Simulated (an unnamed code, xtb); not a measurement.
Energy difference R1 + R2 → P1, each structure at its B3LYP-D3(BJ)/def2-SVP stationary point, reached from a drawn start (curvature not checked).
R1: CF2 (SMILES F[C]F), charge 0, multiplicity 1.
R2, C2F6 (SMILES FC(F)(F)C(F)(F)F) (charge 0, multiplicity 1):
```xyz
8

F      1.37987    -0.29300    -1.03842
C      0.76131    -0.06992     0.11899
F      1.23770     1.04915     0.65999
F      0.99713    -1.08813     0.94335
C     -0.76131     0.06992    -0.11899
F     -0.99713     1.08813    -0.94335
F     -1.23770    -1.04915    -0.65999
F     -1.37987     0.29300     1.03842
```
P1, the non-covalent complex C2F6···CF2 (SMILES FC(F)(F)C(F)(F)F.F[C]F) (charge 0, multiplicity 1, Z-matrix in Å and degrees):
```
C
F 1 1.3300
F 1 1.3309 2 109.21
F 1 1.3326 2 109.17 3 118.97
C 1 1.5488 2 109.89 3 -120.20
F 5 1.3304 1 109.75 2 -176.12
F 5 1.3311 6 109.21 1 120.10
F 5 1.3317 6 109.12 7 118.98
F 4 2.8504 1 117.59 2 84.02
C 9 1.2984 4 101.13 1 -90.81
F 10 1.2999 9 104.89 4 35.51
```

P less R. No zero-point or thermal terms. One arrangement of each flexible species, with no search for the lowest. No counterpoise correction.

Codes used: the unnamed code with Gaussian orbitals; xtb for the GFN methods. Each number belongs to the level named beside it.

### Question
One of these levels gives -3.4 kJ/mol for the reaction energy. Which?
A. PBE/def2-TZVPPD
B. GFN1-xTB
C. SVWN5/def2-TZVPPD
D. HF/aug-cc-pVQZ

### Answer
B, GFN1-xTB. The others give 7.9 (HF/aug-cc-pVQZ), -7.0 (SVWN5/def2-TZVPPD), 5.2 (PBE/def2-TZVPPD)
